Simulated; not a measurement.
Reactions of CH$_{4}$ClFSeSi (`C[Se][SiH](F)Cl`).

Program: an electronic-structure code. Geometries: PBE0-D4/def2-TZVP. ΔE: electronic, gas phase. CCSD(T)/CBS is the MP2 limit (def2-TZVPP, def2-QZVPP) plus CCSD(T) − MP2 in def2-TZVPP, frozen cores. This one scheme is used for every species. Functionals use def2-TZVPP. B3LYP here is the variant with VWN-RPA as its local correlation; programs differ in this. For Ge, Mg, Se outer-core shells are correlated without core-valence functions, which leaves a few kJ/mol of doubt a bond. Scalar relativity is left out up to krypton. One conformer a species, not always the lowest.

```
                                                                                   reaction  ωB97X-V (eV)  B3LYP-D4 (eV)  B2PLYP (eV)  PBE-D4 (eV)  CCSD(T)/CBS(def2) (eV)
                        `C[Se][SiH](F)Cl` + `[SH][GeH3]` → `F[SiH](Cl)[S][GeH3]` + `C[SeH]`         -0.10          -0.07        -0.07        -0.07                   -0.08
              `C[Se][SiH](F)Cl` + `[NH2][GeH2][Cl]` → `F[SiH](Cl)[NH][GeH2][Cl]` + `C[SeH]`         -0.18          -0.17        -0.17        -0.03                   -0.16
                      `C[Se][SiH](F)Cl` + `[F][AlH][F]` → `C[Se][Al]([F])[F]` + `F[SiH2]Cl`         -0.44          -0.44        -0.49        -0.40                   -0.46
                                        `C[Se][SiH](F)Cl` + CH₃OH → `CO[SiH](F)[Se]C` + HCl         -0.09          -0.11        -0.11        -0.01                   -0.10
                               `C[Se][SiH](F)Cl` + `C[SiH3]` → `C[SiH2][Se]C` + `F[SiH2]Cl`          0.02           0.03         0.00         0.05                    0.00
                                           `C[Se][SiH](F)Cl` + CH₄ → `C[Se]C` + `F[SiH2]Cl`          1.14           1.19         1.12         1.22                    1.18
`C[Se][SiH](F)Cl` + `Cl[SiH2][NH][GeH2][Cl]` → `F[SiH](Cl)[NH][GeH2][Cl]` + `C[Se][SiH2]Cl`         -0.15          -0.14        -0.13        -0.13                   -0.15
                          `C[Se][SiH](F)Cl` + `C[S][MgH]` → `C[Se][SiH2]Cl` + `C[S][Mg][F]`         -0.40          -0.41        -0.45        -0.44                   -0.46
                                        `C[Se][SiH](F)Cl` + HCl → `F[SiH](Cl)Cl` + `C[SeH]`         -0.41          -0.38        -0.44        -0.32                   -0.36
                            `C[Se][SiH](F)Cl` + `CC[SiH3]` → `F[SiH](Cl)C[SiH3]` + `C[Se]C`          0.35           0.38         0.35         0.41                    0.37
```

Largest T1 diagnostic: 0.013, for `[F][AlH][F]`.

Wall-clock times of runs on species here (2 to 13 atoms): PBE-D4/def2-TZVPP single point (23 runs), 0.25 to 4.8 s each on 2 to 4 threads, plus one NVIDIA H100 GPU for 3 of the runs; wB97X-V/def2-TZVPP single point (23 runs), 0.6 to 16 s each on 2 to 4 threads, plus one NVIDIA H100 GPU for 3 of the runs; MP2/def2-QZVPP single point (16 runs), 6.5 to 44 s each on 2 to 4 threads, plus one NVIDIA H100 GPU for 3 of the runs; PBE0-D4/def2-TZVP vibrational analysis (19 runs), 1.5 s to 5.1 min each on 2 to 4 threads. They ran on various AMD EPYC and Arm Neoverse processors (where recorded). Some hosts and some GPUs were shared, and the program was a development build.
